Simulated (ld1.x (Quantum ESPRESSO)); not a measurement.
holmium: TM pseudisation with PBE, scalar-relativistic reference atom.

* Element: Ho (Z = 67)
* Generator: ld1.x (Quantum ESPRESSO) 7.5
* Type: norm-conserving Troullier–Martins (Kleinman–Bylander form)
* Functional: PBE
* Relativity: scalar-relativistic
* Frozen core: [Xe]
* Valence charge: 13
* Reference configuration: 4f11 5d0 6s2 6p0
* Partial waves: 6p (bound, empty): rc 4.15 bohr; 5d (bound, empty): rc 3.45 bohr; 4f (bound): rc 0.65 bohr; 6s (bound): rc 3.05 bohr
* Local potential: the s channel
* Core correction: a·sin(br)/r model core, default radius (core density twice the valence density)

Problem. Does the generator finish with these settings?

Solution. No. ld1.x (Quantum ESPRESSO) 7.5 stopped with "run_pseudo: Errors in PS-KS equation": the pseudo-atom solver did not find the valence states with the expected number of nodes, which is the usual sign of a ghost state. Before that it printed "Warning: n=4, l=3 expected 0 nodes, found 1".

Time and hardware: the calculation behind this lasted 0.63 s of wall time on one thread (processor not recorded).
